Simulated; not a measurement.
Results of a calculation; reference values are marked as such.
Species: the chromium ion Cr2+. Configuration: [Ar] 3d3 4s1 (not the ground configuration).

Level of theory: Dirac Kohn-Sham, PBE, spin-unpolarised, spherical densities, finite nucleus; open shells are shared between the two j in proportion to 2j + 1; Fermi nuclear charge, rms radius 3.6452 fm (a radial shooting solver on a logarithmic mesh with Libxc functionals).

Energy parts (eV):
total: -28557.798
kinetic: 28895.440
electron-nucleus: -67600.501
Hartree: 11447.938
exchange-correlation: -1300.675

Orbitals (lengths in bohr, moments of r in powers of bohr; r(90%) holds 90 % of the orbital's charge):
orbital  occ.  eigenvalue (eV)  r(90%)
1s1/2       2        -5908.091   0.113
2s1/2       2        -696.3918   0.455
2p1/2       2        -595.6248   0.424
2p3/2       4        -586.9840   0.428
3s1/2       2        -101.7757    1.33
3p1/2       2         -73.5615    1.44
3p3/2       4         -72.4958    1.45
3d3/2     1.2         -28.5474    1.91
3d5/2     1.8         -28.4404    1.92
4s1/2       1         -20.7448    3.77
4p1/2       0         -15.2262    4.44
4p3/2       0         -15.1206    4.47
4d3/2       0          -8.1212    6.45
4d5/2       0          -8.1116    6.46

The highest occupied level is 4s1/2 at -20.745 eV. The electron density at the nucleus is 1.144e+04 e/bohr^3.

The run behind this took 0.14 s of wall time on one thread (processor not recorded).
